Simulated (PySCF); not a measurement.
Choosing a molecule for a target property.

All species are isolated and taken at one optimised geometry, non-relativistic unless stated. Electronic properties by PySCF.

The conformers computed, where there is a choice (atom-mapped SMILES and torsion angles):
- `[F:1][CH2:2][Si@@H:3]([PH2:4])[Si:5]([F:6])([F:7])[F:8]`: F1–C2–Si3–P4 59°, C2–Si3–Si5–F6 65°, H–P4–Si3–C2 -70°, H–P4–Si3–C2 -164°
- `[NH2:1][c:2]1[cH:3][cH:4][cH:5][n:6][cH:7]1`: H–N1–C2–C3 -163°, H–N1–C2–C3 -21°
- `[CH2:1]=[CH:2][CH2:3][N:4](/[N:5]=[CH:6]/[CH3:7])[CH:8]([CH3:9])[CH3:10]`: C1–C2–C3–N4 122°, C2–C3–N4–N5 79°, C3–N4–N5–C6 9°, C3–N4–C8–C9 -145°
- `[CH2:1]=[CH:2][N:3]([CH2:4][CH2:5][CH3:6])[N:7]=[C:8]([CH3:9])[CH3:10]`: C1–C2–N3–C4 -139°, C2–N3–C4–C5 72°, N3–C4–C5–C6 179°, C2–N3–N7–C8 54°
- `[CH3:1][CH2:2][CH2:3][SiH2:4][Si@H:5]([CH3:6])[SiH3:7]`: C1–C2–C3–Si4 -179°, C2–C3–Si4–Si5 -175°, C3–Si4–Si5–C6 -178°
- `[CH3:1][CH2:2][c:3]1[s:4][n:5][cH:6][c:7]1[O:8][CH3:9]`: C1–C2–C3–S4 93°, C6–C7–O8–C9 1°

The conformers of `C[C@@H]1CCCN(C2CC2)N1`, `CC(C)=NNC1CCCC1` and `N#C[C@@]12CCC[C@]1(C#N)O2` aren't listed.

Question: Wanted: HOMO–LUMO gap between 5.65 eV and 6.2 eV (PBE0/pcSseg-1) and HOMO energy above -6 eV (PBE0/pcSseg-1), at GFN2-xTB geometries. Which candidate meets both?
A. `FC[Si@@H](P)[Si](F)(F)F`
B. `C=CCN(/N=C/C)C(C)C`
C. `CC(C)=NNC1CCCC1`
D. `C[C@@H]1CCCN(C2CC2)N1`
E. `N#C[C@@]12CCC[C@]1(C#N)O2`
F. `C=CN(CCC)N=C(C)C`
G. `c1ccc(N)cn1`

Answer: B. Computed values:
| species | HOMO–LUMO gap | HOMO energy |
| --- | --- | --- |
| C=CN(CCC)N=C(C)C | 5.59 eV | -5.39 eV |
| c1ccc(N)cn1 | 5.71 eV | -6.21 eV |
| C=CCN(/N=C/C)C(C)C | 5.86 eV | -5.68 eV |
| CC(C)=NNC1CCCC1 | 6.63 eV | -5.82 eV |
| FC[Si@@H](P)[Si](F)(F)F | 6.91 eV | -8.20 eV |
| C[C@@H]1CCCN(C2CC2)N1 | 7.32 eV | -5.93 eV |
| N#C[C@@]12CCC[C@]1(C#N)O2 | 7.97 eV | -8.88 eV |

Question: Wanted: dipole moment between 1 D and 2.3 D (PBE0/pcSseg-1) and smallest rotational constant above 0.6 GHz (GFN2-xTB), at GFN2-xTB geometries. Which candidate meets both?
A. `CCC[SiH2][Si@H](C)[SiH3]`
B. `CCc1sncc1OC`
C. `C=CN(CCC)N=C(C)C`
D. `Nc1cccnc1`
E. `FC[Si@@H](P)[Si](F)(F)F`
F. `C/C=N/N(C(C)C)CC=C`

Answer: F. Computed values:
```csv
species,dipole moment,smallest rotational constant
CCC[SiH2][Si@H](C)[SiH3],0.40 D,0.480 GHz
C=CN(CCC)N=C(C)C,0.89 D,0.621 GHz
C/C=N/N(C(C)C)CC=C,1.38 D,0.707 GHz
FC[Si@@H](P)[Si](F)(F)F,2.02 D,0.560 GHz
CCc1sncc1OC,2.65 D,0.810 GHz
Nc1cccnc1,3.45 D,1.853 GHz
```

Run times: 9 timed runs behind this (PBE0/pcSseg-1 NMR shielding; inputs of 13 to 26 atoms) needed 15 s to 3.2 min of wall time each (median 78 s), on one thread of various Arm Neoverse and Intel Xeon processors (where recorded). Some hosts were shared with other jobs, which can slow a run.
